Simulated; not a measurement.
Reactions of `C[SiH](F)[InH2]`.

Computed with an electronic-structure code on PBE0-D4/def2-TZVP structures; ΔE is electronic, products minus reactants. CBS: MP2 limit from def2 TZ/QZ plus the TZ coupled-cluster correction, frozen cores. This one scheme is used for every species, atoms too. For atomizations the MP2-based limit and the directly extrapolated one differ by several kJ/mol either way, and by 10 to 25 for some Ge, Se and Sn compounds, so smaller differences from it don't rank the levels. Open shells (•) are unrestricted, without spin–orbit coupling. Spin–orbit coupling would lower the free atoms: a little for C, F, Si; strongly for In. def2 core potentials past Kr. For Ge, In outer-core shells are correlated without core-valence functions, so the limit isn't a true one: a few kJ/mol of doubt a bond, and 10 to 20 or more in all where bonds break to atoms. Scalar relativity is left out up to krypton. One conformer a species, not always the lowest.

(1) Order these by ΔE at CCSD(T)/CBS, lowest first. (Best estimate.)
A. `C[SiH](F)[InH2]` → `C[Si]F` + `[InH3]`
B. `C[SiH](F)[InH2]` → C• + F• + 6 H• + In• + Si•
C. `C[SiH](F)[InH2]` + H₂S → `C[SiH](F)S` + `[InH3]`
D. `C[SiH](F)[InH2]` + `C=N` → `C=[N][InH2]` + `C[SiH2]F`
E. `C[SiH](F)[InH2]` → `[CH3][In]([F])[SiH3]`
F. `C[SiH](F)[InH2]` + `[NH2][GeH2][OH]` → `C[NH][GeH2][OH]` + `F[SiH2][InH2]`
G. `C[SiH](F)[InH2]` + H–F → `[F][InH2]` + `C[SiH2]F`
H. `C[SiH](F)[InH2]` → `[InH2]`• + `C[SiH]F`•

Largest T1 diagnostic: 0.018, for `[InH2]`•.

Answers

(1) G (-0.67 eV), C (-0.53 eV), D (+0.15 eV), E (+0.43 eV), F (+0.85 eV), A (+2.20 eV), H (+2.90 eV), B (+32.74 eV).

Wall-clock times of runs on species here (2 to 11 atoms): PBE0-D4/def2-TZVP relaxation (16 runs), 0.6 s to 1.7 min each; PBE0-D4/def2-TZVP vibrational analysis (15 runs), 1.2 s to 2 min each. They ran on 2 to 4 threads of various AMD EPYC and Arm Neoverse processors (where recorded). Some hosts were shared, so the times are rough. The program was a development build.
